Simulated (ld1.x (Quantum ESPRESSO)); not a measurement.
**Nb: TM pseudisation with PW91, scalar-relativistic reference atom.**

* Element: niobium
* Generator: ld1.x (Quantum ESPRESSO) 7.5
* Type: norm-conserving Troullier–Martins (Kleinman–Bylander form)
* Functional: PW91
* Relativity: scalar-relativistic
* Frozen core: [Ar] 3d10
* Valence charge: 13
* Reference configuration: 4s2 4p6 4d4 5s0.75 5p0 (charge +0.25)
* Partial waves: 4p (bound): rc 1.15 bohr; 4d (bound): rc 1.90 bohr; 4s (bound): rc 1.10 bohr
* Local potential: the s channel
* Core correction: none

Occupied shells without a wave of their own: 5s. They enter only through the test configuration that unscreens the potential.

All-electron outer shells of the reference configuration (PW91, scalar-relativistic, ld1.x):

| shell | level (eV) | outermost node (bohr) | outermost maximum (bohr) |
| --- | --- | --- | --- |
| 3p | -348.41 | 0.17 | 0.39 |
| 3d | -197.89 | – | 0.33 |
| 4s | -59.93 | 0.53 | 1.04 |
| 4p | -36.06 | 0.54 | 1.12 |
| 5s | -5.32 | 1.40 | 3.04 |
| 4d | -4.55 | 0.55 | 1.49 |
| 5p | -2.23 | 1.62 | 4.05 |

What the tests gave:

* Cutoffs needed: 100 Ry and 180 Ry (the cutoffs (Ry, on a coarse ladder) from which the occupation-weighted sum of valence levels, in a spherical-Bessel basis at the reference potential, stays within 10 and 1 mRy of its value at 400 Ry)
* Ghost test: no extra level below or beside the all-electron valence levels (p, d, s, f tested) (spherical-Bessel basis up to 400 Ry, 20 bohr box)
* Largest excitation error: -66 meV (all-electron minus pseudo) for 4s2 4p6 4d3 5s0 5p0, out of 7 test configurations

Generation and tests took about 3.4 s on one core of a shared server CPU.
